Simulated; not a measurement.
Consider the formal hydrolysis of a B–N bond: `C[SiH2]BN` + H₂O → `C[SiH2]BO` + NH₃.

Computed with an electronic-structure code on PBE0-D4/def2-TZVP structures; ΔE is electronic, products minus reactants. CCSD(T)/CBS adds triple-zeta CCSD(T) − MP2 to the extrapolated MP2 energy (def2 sets, frozen cores). This one scheme is used for every species. Functionals use def2-TZVPP. HSE06 is defined as in plane-wave codes. One conformer a species, not always the lowest.

CCSD(T)/CBS gives +2.1 kcal/mol.

**Question.** Another level gave +2.1 kcal/mol. Which?
A. HF/def2-TZVPP
B. HSE06/def2-TZVPP
C. LDA (SPW92)/def2-TZVPP
D. ωB97X-V/def2-TZVPP

**Answer.** B. HSE06 2.1, LDA (SPW92) 3.1, ωB97X-V 1.1, HF/def2-TZVPP -0.5 kcal/mol.

**Question.** What do rigid-rotor, harmonic-oscillator terms from PBE0-D4/def2-TZVP frequencies (298.15 K, 1 bar) make of the CCSD(T)/CBS value? (Estimate.)

**Answer.** Computed: ΔZPE = +0.1 kcal/mol, ΔH = +2.1 kcal/mol, ΔS = 3 J/(mol·K), ΔG = +1.9 kcal/mol.

Largest T1 diagnostic among the species: 0.013.

At CCSD(T), def2-SVP lies −2.0 kcal/mol from the extrapolated value and def2-TZVPP −0.6 kcal/mol. In def2-TZVPP, CCSD(T) changes the Hartree–Fock value by +2.1 kcal/mol (the triples alone add +0.2 kcal/mol) and MP2 changes it by +2.6 kcal/mol. Leaving LDA and LC-ωPBE aside and taking each functional with its dispersion term where it has one, the values, not all of them listed here, spread over 1.8 kcal/mol, from B97M-V to PBE0-D4. LDA lies +1.2 kcal/mol from PBE without D4.

CCSD(T)/CBS has its own doubt, a few kJ/mol and more with outer-core shells, so smaller differences from it don't rank the levels.

Wall times of runs on species here (3 to 12 atoms): PBE0-D4/def2-TZVPP single point (4 runs), 0.2 to 4.2 s each; LC-wPBE/def2-TZVPP single point (3 runs), 0.75 to 3.8 s each; PBE0-D4/def2-TZVP relaxation (4 runs), 0.8 to 37 s each; CCSD(T)/def2-TZVPP single point (4 runs), 0.3 s to 10 min each. They ran on 2 threads of various AMD EPYC and Arm Neoverse processors (where recorded). Some hosts were shared with other jobs. The program was a development build.
